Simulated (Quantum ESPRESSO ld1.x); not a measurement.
The numbers below are computed, except where a source is named.
All-electron atom: Pa48+ in [Kr] 4d7.

Level of theory: scalar-relativistic Kohn-Sham, LDA (Slater exchange, VWN5 correlation), spin-polarised, spherical densities, point nucleus; open shells are filled with parallel spins first (ld1.x of Quantum ESPRESSO 7.5).

Energy parts (eV):
part                      energy
total                  -696925.4
kinetic                 823929.1
electron-nucleus      -1659015.7
Hartree                 147759.7
exchange-correlation     -9598.5

Orbitals (lengths in bohr, moments of r in powers of bohr; r(90%) holds 90 % of the orbital's charge):
orbital,occ.,eigenvalue (eV),r(90%)
1s up,1,-115299,0.0257
1s down,1,-115299,0.0257
2s up,1,-23365.8,0.0909
2s down,1,-23361.6,0.0909
2p up,3,-19867.2,0.0885
2p down,3,-19863.5,0.0885
3s up,1,-7569.96,0.219
3s down,1,-7567.14,0.219
3p up,3,-6591.40,0.228
3p down,3,-6588.37,0.228
3d up,5,-5747.73,0.213
3d down,5,-5743.88,0.213
4s up,1,-3376.21,0.430
4s down,1,-3367.21,0.430
4p up,3,-3023.36,0.455
4p down,3,-3014.55,0.456
4d up,5,-2690.67,0.463
4d down,2,-2681.80,0.463

The highest occupied level is 4d down at -2681.8 eV. Spin moment in Bohr magnetons: 3. For comparison, the ionisation energy in NIST's Atomic Spectra Database is 2696 eV (theoretical). In exact Kohn-Sham theory the highest level is minus the ionisation energy, but local and semilocal functionals leave it too shallow, through self-interaction and a potential that decays too fast; potentials with the right tail come closer.

Beside tabulated values, note that scalar-relativistic runs lack spin-orbit coupling.

Cost: the run behind this took 0.87 s of wall time on one thread (processor not recorded).
